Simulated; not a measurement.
One change: `CB([SiH3])Cl` becomes `CB(Cl)CBr`.

PBE0-D4/def2-TZVP geometries, multiplicity 1. Each molecule was computed in one conformer, which needn't be the lowest.

Scalar relativity is left out up to krypton.

| property | `CB([SiH3])Cl` |
| --- | --- |
| size of the dipole moment (ωB97M-V/def2-TZVPP) / D | 1.33 |
| HOMO–LUMO gap (ωB97M-V/def2-TZVPP) / eV | 10.23 |
| LUMO energy (B3LYP/def2-TZVPP) / eV | -1.94 |
| HOMO energy (B3LYP/def2-TZVPP) / eV | -7.63 |
| HOMO energy (PBE/def2-TZVPP) / eV | -6.59 |
| HOMO–LUMO gap (PBE/def2-TZVPP) / eV | 3.88 |

**Question.** What does the change do to each property? (An estimate is asked.)

**Answer.** The program gave:
```
                                          property  `CB(Cl)CBr`  shift
size of the dipole moment (ωB97M-V/def2-TZVPP) / D         1.87   0.54
           HOMO–LUMO gap (ωB97M-V/def2-TZVPP) / eV        10.81   0.58
               LUMO energy (B3LYP/def2-TZVPP) / eV        -1.68   0.26
               HOMO energy (B3LYP/def2-TZVPP) / eV        -7.80  -0.17
                 HOMO energy (PBE/def2-TZVPP) / eV        -6.75  -0.16
               HOMO–LUMO gap (PBE/def2-TZVPP) / eV         4.33   0.45
```

With PBE0 the HOMO falls by 0.21 eV and the LUMO rises by 0.31 eV, so the gap widens by about 0.52 eV. PBE moves the HOMO by -0.16 eV and ωB97M-V by -0.28 eV. Dipoles are sizes alone; their direction can turn.

B3LYP here is the variant with VWN-RPA as its local correlation; programs differ in this.

Spin–orbit coupling is left out; it splits and shifts lone-pair levels of the heavy atoms by tenths of an eV.

Positive LUMOs are unbound, so they and the gaps depend on the basis.

Wall times of runs on species here (10 atoms): PBE0-D4/def2-TZVPP single point (2 runs), 4.3 to 6.5 s each; B97M-V/def2-TZVPP single point (2 runs), 12 to 13 s each; wB97M-V/def2-TZVPP single point (2 runs), 16 to 20 s each; PBE0-D4/def2-TZVP relaxation (2 runs), 60 s to 4.2 min each; PBE0-D4/def2-TZVP vibrational analysis (2 runs), 3.4 to 7.9 min each. They ran on 2 to 4 threads of Arm Neoverse V1 (where recorded). Some hosts were shared, so the times are rough. The program was a development build.
